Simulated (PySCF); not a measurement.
Isomers of C5H13NSi2, from PBE0-D3(BJ)/def2-SVP geometry optimisation, gas phase in PySCF. One conformer each, no zero-point energy, no frequencies.

Task: Which is lowest in electronic energy at this level?
A. `[CH3:1][C:2]#[C:3][Si@H:4]([CH2:5][CH3:6])[NH:7][SiH3:8]` with C3–Si4–C5–C6 56°, C3–Si4–N7–Si8 -100°: A = 1401, B = 787.8, C = 529.6 MHz, dipole 2.05 D
B. `[CH2:1]=[CH:2][CH2:3][Si@H:4]1[CH2:5][CH2:6][SiH2:7][NH:8]1` with C1–C2–C3–Si4 99°, C2–C3–Si4–C5 58°, C3–Si4–C5–C6 148°, Si4–C5–C6–Si7 -36°, C5–C6–Si7–N8 29°, C6–Si7–N8–Si4 -10°: A = 3573, B = 729.2, C = 654.1 MHz, dipole 0.36 D
C. `[CH2:1]=[CH:2][CH2:3][N:4]1[SiH2:5][CH2:6][CH2:7][SiH2:8]1` with C1–C2–C3–N4 118°, C2–C3–N4–Si5 -53°, C3–N4–Si5–C6 -167°, N4–Si5–C6–C7 -31°, Si5–C6–C7–Si8 39°, C6–C7–Si8–N4 -31°: A = 2594, B = 950.5, C = 749.5 MHz, dipole 0.25 D

Result: B. That is `C=CC[Si@H]1CC[SiH2]N1`, 15.7 kcal/mol below the next.

```
               SMILES                                                mapped SMILES      E (Eh)  relative (kcal/mol)  relative (kJ/mol)  dipole (D)
C=CC[Si@H]1CC[SiH2]N1  [CH2:1]=[CH:2][CH2:3][Si@H:4]1[CH2:5][CH2:6][SiH2:7][NH:8]1  -831.24389                  0.0                0.0        0.36
C=CCN1[SiH2]CC[SiH2]1   [CH2:1]=[CH:2][CH2:3][N:4]1[SiH2:5][CH2:6][CH2:7][SiH2:8]1  -831.21895                 15.7               65.5        0.25
CC#C[Si@H](CC)N[SiH3]     [CH3:1][C:2]#[C:3][Si@H:4]([CH2:5][CH3:6])[NH:7][SiH3:8]  -831.19558                 30.3              126.9        2.05
```

As drawn, the lowest has a C=C bond outside aromatic rings, which the highest lacks; the highest has a C≡C bond, which the lowest lacks.

Cost: 3 timed runs behind this (PBE0-D3(BJ)/def2-SVP geometry optimisation; inputs of 21 atoms) took 2.5 to 13 min of wall time each, on one thread of Arm Neoverse N1 or Intel Xeon Platinum 8488C. The hosts were shared with other jobs.
